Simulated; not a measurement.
Species: Pt3+. Configuration: [Xe] 4f14 5d7. All-electron calculation, scalar-relativistic Kohn-Sham, BP86, spin-polarised, spherical densities, point nucleus; open shells are filled with parallel spins first (spin-orbit coupling, left out, can overturn this in heavy ions). Program: a radial shooting solver on a logarithmic mesh with Libxc functionals.

Local quantities along the radius. ELF = 1/(1 + alpha^2) is the electron localisation function; alpha = (tau - tau_W)/tau_unif compares the Pauli kinetic energy density with that of the uniform gas (summed over spins); r v_xc is r times the local exchange-correlation potential of spin up (hartree bohr); -r V(r) is the screened charge that the Kohn-Sham potential of spin up presents (atomic units). tau is taken from the large components.

r (bohr),ELF,alpha,r v_xc,-r V(r)
0.0009837,0.999,0.02268,-0.1397,77.57
0.001312,0.999,0.02452,-0.1600,77.40
0.001736,0.999,0.02732,-0.1857,77.18
0.002315,0.999,0.03184,-0.2190,76.88
0.003088,0.998,0.03913,-0.2595,76.49
0.004086,0.997,0.05100,-0.3054,76.00
0.00545,0.995,0.07281,-0.3577,75.33
0.007211,0.987,0.1138,-0.4102,74.49
0.009618,0.960,0.2032,-0.4607,73.39
0.01273,0.862,0.4007,-0.5003,72.04
0.01697,0.589,0.8350,-0.5288,70.30
0.02246,0.352,1.357,-0.5531,68.19
0.02995,0.394,1.239,-0.6184,65.54
0.03995,0.640,0.7500,-0.7661,62.39
0.05286,0.742,0.5903,-0.8770,58.71
0.0705,0.567,0.8733,-0.9064,54.28
0.09328,0.347,1.373,-0.9073,49.36
0.1244,0.553,0.8992,-1.097,43.86
0.1646,0.718,0.6271,-1.237,38.09
0.2196,0.422,1.171,-1.146,31.88
0.2905,0.342,1.388,-1.178,25.85
0.3875,0.694,0.6646,-1.452,19.96
0.5168,0.627,0.7718,-1.414,14.79
0.6838,0.339,1.397,-1.206,10.88
0.912,0.485,1.030,-1.231,7.978
1.207,0.657,0.7221,-1.257,5.985
1.609,0.494,1.012,-1.112,4.697
2.129,0.220,1.884,-0.8688,4.011
2.84,0.045,4.611,-0.5634,3.583
3.758,0.003,17.56,-0.2466,3.248
5.012,0.000,136.4,-0.2302,3.230

On this mesh the ELF has minima near r = 0.026, 0.093, 0.25, 0.68 bohr, which separate the shells, and maxima near 0.053 (0.74), 0.16 (0.72), 0.45 (0.71), 1.2 (0.66).

Timing: the calculation behind this took 0.28 s on one thread (processor not recorded).
